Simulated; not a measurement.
Results of a calculation; reference values are marked as such.
Fr69+, configuration [Ar] (the NIST ground configuration). Level of theory: Dirac Kohn-Sham, LDA (Slater exchange, Perdew-Wang correlation), spin-unpolarised, spherical densities, point nucleus (a radial shooting solver on a logarithmic mesh with Libxc functionals). Some entries of the table are withheld. Estimate them.

orbital,occ.,eigenvalue (eV),<r> (bohr)
1s1/2,2,-106893.1,0.01479
2s1/2,2,-24084.68,(1)
2p1/2,2,-23447.01,0.04972
2p3/2,4,-20494.62,0.05902
3s1/2,2,-9452.985,0.1504
3p1/2,2,(2),0.1406
3p3/2,4,(3),0.1549

Answer. 
(1) 2s1/2 <r> (bohr): 0.06099
(2) 3p1/2 eigenvalue (eV): -9212.437
(3) 3p3/2 eigenvalue (eV): -8433.011

Time and hardware: the run behind this took 0.04 s of wall time on one thread (processor not recorded).
